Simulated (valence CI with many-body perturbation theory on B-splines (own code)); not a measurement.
## Es LVIII: one-electron terms

Computed by configuration interaction combined with many-body perturbation theory (CI+MBPT): six valence electrons over a frozen Dirac-Fock core [Kr], a basis of 7 s, 7 p, 8 d, 6 f, 4 g, 1 h functions for each j, with the one-electron correlation potential Σ1 (screened to all orders), the two-electron term Σ2, the three-electron term Σ3, Breit, model QED; selected single and double excitations, second order for the rest, scaled by the run's own slope (own B-spline code, finite nucleus).

No measured spectrum was set against this ion. As an estimate, large intervals hold to a few tenths of a per cent, small ones and those within an open d or f shell to about a per cent. Among the levels kept, up to 690 cm⁻¹ of a level comes from second order outside the variational space, and about a tenth of that is noise between levels of different J, which matters for small intervals. The list stops below the first excitations out of the core. Only levels of the ground parity were solved; by the run's estimate the other parity begins above the list, which can be wrong where configurations are misplaced.

These are the spectroscopic orbitals of the CI (the correlating ones are not listed), shaped by the core and the other valence electrons. h is the expectation value of the core's Dirac-Fock operator, without the valence repulsion; Σ1 is computed up to l = 3 at one energy for each symmetry, that of its lowest orbital but kept below the first core excitation, so for empty shells it is not the orbital's own correlation shift; Breit and QED include the response of the core, and the two lowest orbitals of each symmetry also the frequency dependence of Breit exchange, which makes a step in that column.

```csv
Orbital,h (hartree),Σ1 (cm⁻¹),Breit (cm⁻¹),QED (cm⁻¹),⟨r⟩ (bohr)
5s1/2,-107.09,-12901,18689,13852,0.4612
6s1/2,-70.31,-5215,9946,7535,0.7026
7s1/2,-49.727,-2741,5785,4490,0.9973
5p1/2,-103.87,-13442,28398,2025,0.4614
6p1/2,-68.544,-5593,15476,1127,0.7066
7p1/2,-48.659,-2981,9013,680,1.006
5p3/2,-96.375,-10399,13773,2537,0.5004
6p3/2,-64.504,-4606,7761,1445,0.7528
7p3/2,-46.228,-2524,5397,884,1.060
4d3/2,-151.41,-25650,29500,-1974,0.2770
5d3/2,-91.636,-12519,13177,-695,0.4909
6d3/2,-61.885,-5811,7170,-358,0.7547
4d5/2,-148.11,-23848,18597,-438,0.2848
5d5/2,-90.119,-12155,8491,-31.2,0.5002
6d5/2,-61.047,-5596,4681,0.0,0.7659
4f5/2,-136.95,-50339,11254,-2140,0.2559
5f5/2,-85.202,-12220,5002,-811,0.4819
4f7/2,-135.93,-41285,4356,-1435,0.2593
5f7/2,-84.714,-11468,2061,-498,0.4855
5g7/2,-80.983,,183,-399,0.4456
5g9/2,-80.79,,-626,-261,0.4475
```

Among the shells of the start configuration 4d6, Σ1 is largest in size for 4d3/2, where it is 0.077 % of h.

Lowest root of each symmetry, sizes in configuration state functions:

```
J  Parity  Roots  Reference  Variational  Second order  Change by selected CI (cm⁻¹)  Change by second order (cm⁻¹)
0    even      4         76        24704        382696                        -17807                            -33
1    even      4        168        33139       1366098                        -15074                           -105
2    even      8        273        33195       1959005                        -15596                           -456
3    even      6        300        31069       2513785                        -14259                           -439
4    even      7        321        32150       2541615                        -14620                           -593
5    even      2        272        29705       1895300                        -15274                           -389
6    even      2        232        30390       1655542                        -15241                           -222
```

Time and hardware: the calculation behind this needed 21 min on one thread of Intel Xeon at 2.3 GHz. The host was shared with other jobs.
